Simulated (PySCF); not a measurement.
From one molecule to another.

First species: Te(eta1-allyl)2, C6H10Te.
InChI=1S/C6H10Te/c1-3-5-7-6-4-2/h3-4H,1-2,5-6H2

Second species: C6H7GeN.
SMILES: `C#[C][GeH2][n]1cccc1`

Levels: CAM-B3LYP/def2-SVPD for HOMO energy, LUMO energy, HOMO–LUMO gap and static isotropic polarisability; TDDFT CAM-B3LYP/def2-SVPD for lowest singlet excitation; TDA CAM-B3LYP/def2-SVPD for lowest triplet excitation (Tamm–Dancoff). Geometries: PBE0-D3(BJ)/def2-SVP. All species are isolated and taken at one optimised geometry (atoms past krypton carry core potentials, spin–orbit coupling is left out). Electronic properties by PySCF.

Dipoles, sizes and rotational constants follow the conformer. The torsions of the flexible species, by atom-mapped SMILES:
- `[CH:1]#[C:2][GeH2:3][n:4]1[cH:5][cH:6][cH:7][cH:8]1`: C2–Ge3–N4–C5 138°

| property | column X | column Y |
| --- | --- | --- |
| HOMO energy | -7.04 eV | -7.38 eV |
| LUMO energy | 0.16 eV | 0.48 eV |
| HOMO–LUMO gap | 7.20 eV | 7.86 eV |
| lowest singlet excitation | 3.63 eV | 5.36 eV |
| lowest triplet excitation (Tamm–Dancoff) | 3.13 eV | 4.21 eV |
| static isotropic polarisability | 126.2 au | 101.4 au |

Q: Which column belongs to which species?

A: Column X is the first species and column Y the second. The first has 17 atoms and 98 electrons, the second 15 and 82.

Q: How does each property change from the first species to the second?

A: HOMO energy -0.34 eV; LUMO energy +0.32 eV; HOMO–LUMO gap +0.66 eV; lowest singlet excitation +1.73 eV; lowest triplet excitation (Tamm–Dancoff) +1.08 eV; static isotropic polarisability -24.8 au.

On the first: The vertical singlet–triplet gap S1 − T1 is 0.50 eV (TDDFT singlet less Tamm–Dancoff triplet; S1: HOMO→LUMO, weight 0.92; T1: HOMO→LUMO, weight 0.90). The polarisability is 18.69 Å³ as a volume (1 au = 0.148185 Å³). Atoms past krypton carry effective core potentials; spin–orbit coupling is left out.

On the second: The vertical singlet–triplet gap S1 − T1 is 1.15 eV (TDDFT singlet less Tamm–Dancoff triplet). The principal polarisabilities are 75.9, 101.7 and 126.7 au; their mean is the isotropic value. Relativistic effects, spin–orbit coupling among them, are left out although an element past zinc is present.

Cost: of two timed runs behind this (TDDFT CAM-B3LYP/def2-SVPD; inputs of 15 to 17 atoms), the shorter took 2.5 min of wall time and the longer 3.3 min, on one thread of Arm Neoverse N1 or Arm Neoverse V2. The hosts were shared, so the times are rough.
